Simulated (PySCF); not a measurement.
Isomers of C4H8Si.

All values: CAM-B3LYP/def2-SVPD (PySCF) at PBE0-D3(BJ)/def2-SVP geometries, gas phase, one conformer each. Core orbitals are frozen in the response; Δα² is half the sum of the squared differences of the principal polarisabilities.

Task: Rank by polarisability anisotropy Δα, lowest first.
A. `[CH2:1]=[CH:2][SiH:3]1[CH2:4][CH2:5]1` with C1–C2–Si3–C4 -27°
B. `CC#CC[SiH3]`
C. `[CH2:1]=[CH:2][C@H:3]1[CH2:4][SiH2:5]1` with C1–C2–C3–C4 0°

Result: A (3.79 Å³), C (4.47 Å³), B (6.37 Å³).

Task: Rank by vertical ionisation energy (ΔSCF), highest first.
A. `[SiH3:1][CH2:2][C:3]1=[CH:4][CH2:5]1` with Si1–C2–C3–C4 -101°
B. `CC#CC[SiH3]`
C. `[CH2:1]=[CH:2][SiH:3]1[CH2:4][CH2:5]1` with C1–C2–Si3–C4 -27°
D. `[CH2:1]=[CH:2][C@H:3]1[CH2:4][SiH2:5]1` with C1–C2–C3–C4 0°
E. `[CH:1]#[C:2][SiH2:3][CH2:4][CH3:5]` with C2–Si3–C4–C5 58°

Result: E (10.20 eV), B (9.13 eV), A (8.85 eV), C (8.52 eV), D (8.29 eV).

Task: Rank by dipole moment, lowest first.
A. `[CH2:1]=[CH:2][SiH:3]1[CH2:4][CH2:5]1` with C1–C2–Si3–C4 -27°
B. `CC#C[SiH2]C`
C. `[CH2:1]=[CH:2][C@H:3]1[CH2:4][SiH2:5]1` with C1–C2–C3–C4 0°
D. `CC#CC[SiH3]`

Result: D (0.49 D), A (0.66 D), C (0.84 D), B (1.36 D).

All values together:

| SMILES | μ (D) | HOMO (eV) | LUMO (eV) | α (Å³) | Δα (Å³) | ΔSCF removal energy (eV) |
| --- | --- | --- | --- | --- | --- | --- |
| C=C[C@H]1C[SiH2]1 | 0.84 | -7.55 | 0.79 | 11.51 | 4.47 | 8.29 |
| CC#C[SiH2]C | 1.36 | -8.89 | 1.05 | 11.43 | 6.27 | – |
| CC#CC[SiH3] | 0.49 | -8.29 | 1.09 | 11.52 | 6.37 | 9.13 |
| [SiH3]CC1=CC1 | 0.89 | -8.02 | 1.08 | 11.04 | 3.57 | 8.85 |
| C#C[SiH2]CC | 0.78 | -9.35 | 0.91 | 10.94 | 3.60 | 10.20 |
| C=C[SiH]1CC1 | 0.66 | -7.75 | 0.24 | 11.17 | 3.79 | 8.52 |

Conformers: `[CH2:1]=[CH:2][C@H:3]1[CH2:4][SiH2:5]1` with C1–C2–C3–C4 0°; `[SiH3:1][CH2:2][C:3]1=[CH:4][CH2:5]1` with Si1–C2–C3–C4 -101°; `[CH:1]#[C:2][SiH2:3][CH2:4][CH3:5]` with C2–Si3–C4–C5 58°; `[CH2:1]=[CH:2][SiH:3]1[CH2:4][CH2:5]1` with C1–C2–Si3–C4 -27°.

A dash marks a removal energy that wasn't run or isn't settled.

Task: By how much does the ΔSCF value exceed −ε(HOMO) over the species that have both?

Result: By 0.73 to 0.85 eV, 0.80 eV on average, over 5 species.

Cost: 6 timed runs behind this (TDDFT CAM-B3LYP/def2-SVPD; inputs of 13 atoms) took 35 to 94 s of wall time each (median 67 s), on one thread of various Arm Neoverse processors. The hosts were shared, so the times are rough.
